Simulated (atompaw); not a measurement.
How hard is this phosphorus PAW (atompaw) potential?

P (Z = 15), PAW, made with atompaw 4.2.0.5 (PBE, scalar-relativistic). Core [Ne], reference 3s2 3p3. Waves: 3s (bound): rc 2.05 bohr; 3s channel at -0.55 Ry: rc 1.70 bohr; 3p (bound): rc 2.05 bohr; 3p channel at 2.05 Ry: rc 2.05 bohr. Local part: troulliermartins scheme with l = 2 at -0.5 Ry, radius 1.75 bohr. Core correction: smooth core density matched at 2.00 bohr. Augmentation charge: sinc compensation charge, radius 1.75 bohr; PAW radius 2.05 bohr; waves and projectors: custom rrkj gramschmidtortho.

The pseudo-atom Hamiltonian at the reference potential is diagonalised in spherical Bessel functions j_l(qr) that vanish at 20 bohr, with q² up to the cutoff. All-electron valence levels (Ry): 3s -1.0267, 3p -0.4047.

Problem. How do the lowest levels (Ry) of each channel move with the cutoff, and are there ghosts?

Solution.

| cutoff (Ry) | s #1 | s #2 | p #1 | d #1 | f #1 | f #2 | Σ f·Δε (mRy) |
| --- | --- | --- | --- | --- | --- | --- | --- |
| 8 | -1.0260 | -0.0265 | -0.3905 | 0.0640 | 0.1141 | 0.2422 | 44.4 |
| 10 | -1.0265 | -0.0273 | -0.3987 | 0.0639 | 0.1141 | 0.2422 | 18.9 |
| 12 | -1.0266 | -0.0277 | -0.4024 | 0.0638 | 0.1141 | 0.2422 | 7.4 |
| 15 | -1.0267 | -0.0278 | -0.4043 | 0.0637 | 0.1141 | 0.2422 | 1.5 |
| 18 | -1.0267 | -0.0278 | -0.4047 | 0.0636 | 0.1141 | 0.2422 | 0.4 |
| 21 | -1.0267 | -0.0279 | -0.4047 | 0.0636 | 0.1141 | 0.2422 | 0.2 |
| 25 | -1.0267 | -0.0279 | -0.4047 | 0.0636 | 0.1141 | 0.2422 | 0.2 |
| 400 | -1.0268 | -0.0279 | -0.4048 | 0.0635 | 0.1141 | 0.2422 | 0.0 |

Result: no extra level below or beside the all-electron valence levels (s, p, d, f tested); 10 mRy is reached at 12 Ry and 1 mRy at 18 Ry.

Run time: the atompaw run behind this took 3.3 s (wall time) on one thread (processor not recorded).
